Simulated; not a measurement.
A set of 12 reactions (substitution), with CCSD(T)/CBS values in kJ/mol:

```json
{"reaction": "`FC(F)C(F)C(F)(F)C(F)F` + H–F → `FC(F)C(F)(F)C(F)F` + `FCF`", "ΔE": "31.7"}
{"reaction": "`BC(B)C` + `NBOCF` → `CNBOCF` + `BCB`", "ΔE": "29.9"}
{"reaction": "`C[CH2][Zn][F]` + `OB(O)[TeH]` → `CC[Te]B(O)O` + `[F][ZnH]`", "ΔE": "-0.8"}
{"reaction": "`C#COC=O` + `SS` → `C#CSS` + `O=CO`", "ΔE": "-90.4"}
{"reaction": "`BCC(C)N` + `N[SiH3]` → `CC(N)N[SiH3]` + `BC`", "ΔE": "11.2"}
{"reaction": "`FC(F)(F)[O][GeH3]` + H₂Te → `FC(F)(F)[TeH]` + `[OH][GeH3]`", "ΔE": "50.4"}
{"reaction": "`C=C(Br)OC` + NH₃ → `C=C(N)OC` + HBr", "ΔE": "-24.9"}
{"reaction": "`C#CCCCC` + CH₃SH → `CCCSC` + `C#CC`", "ΔE": "-0.1"}
{"reaction": "`BC(=C)C` + `C[S][Sn][OH]` → `C[O][Sn][S]C` + `BC=C`", "ΔE": "73.6"}
{"reaction": "`C[Se]BF` + H–F → `CF` + `FB[SeH]`", "ΔE": "55.3"}
{"reaction": "`COC(N)(F)F` + `[OH][SbH][SiH3]` → `C[O][SbH][SiH3]` + `NC(O)(F)F`", "ΔE": "11.0"}
{"reaction": "`N=C(O)Cl` + CH₃OH → `COC(=N)Cl` + H₂O", "ΔE": "0.1"}
```

Program: an electronic-structure code. Geometries: PBE0-D4/def2-TZVP. ΔE: electronic, gas phase. CCSD(T)/CBS is the MP2 limit (def2-TZVPP, def2-QZVPP) plus CCSD(T) − MP2 in def2-TZVPP, frozen cores. This one scheme is used for every species. Functionals use def2-TZVPP. B3LYP here is the variant with VWN-RPA as its local correlation; programs differ in this. def2 core potentials past Kr. For Br, Ge, Sb, Se, Sn, Te outer-core shells are correlated without core-valence functions, which leaves a few kJ/mol of doubt a bond. Scalar relativity is left out up to krypton. Each species was taken in one conformer, which may not be the lowest.

(1) Give the mean, mean absolute and largest difference (level minus CCSD(T)/CBS, kJ/mol) for: PBE-D4, r2SCAN-D4, PBE0-D4, ωB97X-V, ωB97M-V, B3LYP, MP2/def2-TZVPP, SCS-MP2/def2-TZVPP, CCSD/def2-TZVPP, HF/def2-QZVPP, MP2/def2-QZVPP, SCS-MP2/def2-QZVPP, MP2/CBS(def2), CCSD/CBS(def2). (An estimate is asked.)

The largest T1 diagnostic in the set is 0.018, for `[F][ZnH]` (customary mark 0.02).

CCSD(T)/CBS is a level of theory with its own doubt, and the functionals carry their triple-zeta basis error, so these figures describe this set and don't rank the functionals.

Results:

(1) The program gave:
| level | mean | mean absolute | largest |
| --- | --- | --- | --- |
| PBE-D4 | -2.7 | 4.8 | -12.6 |
| r2SCAN-D4 | -1.8 | 5.0 | -12.6 |
| PBE0-D4 | -1.4 | 4.6 | -10.1 |
| ωB97X-V | -1.6 | 6.2 | -14.6 |
| ωB97M-V | -0.8 | 4.5 | -10.5 |
| B3LYP | -3.0 | 8.1 | -24.2 |
| MP2/def2-TZVPP | 0.9 | 2.8 | 7.9 |
| SCS-MP2/def2-TZVPP | -0.4 | 2.6 | -8.3 |
| CCSD/def2-TZVPP | 0.4 | 4.8 | 15.6 |
| HF/def2-QZVPP | -2.5 | 15.2 | 36.7 |
| MP2/def2-QZVPP | 0.8 | 3.4 | 9.8 |
| SCS-MP2/def2-QZVPP | -0.4 | 1.3 | -5.4 |
| MP2/CBS(def2) | 0.7 | 4.5 | 11.2 |
| CCSD/CBS(def2) | 0.2 | 2.1 | 4.4 |

Wall times of runs on species here (2 to 16 atoms): PBE-D4/def2-TZVPP single point (47 runs), 0.2 to 8.5 s each on 2 to 4 threads, plus one NVIDIA H100 GPU for 4 of the runs; B97M-V/def2-TZVPP single point (40 runs), 0.45 to 18 s each on 2 to 4 threads, plus one NVIDIA H100 GPU for 3 of the runs; PBE0-D4/def2-TZVP relaxation (47 runs), 0.76 to 68 s each on 2 to 4 threads, plus one NVIDIA H100 GPU for 5 of the runs; PBE0-D4/def2-TZVP vibrational analysis (38 runs), 0.8 s to 4.7 min each on 2 to 4 threads, plus one NVIDIA H100 GPU for 3 of the runs. They ran on various AMD EPYC, Arm Neoverse and Intel Xeon processors (where recorded). Some hosts and some GPUs were shared with other jobs. The program was a development build.
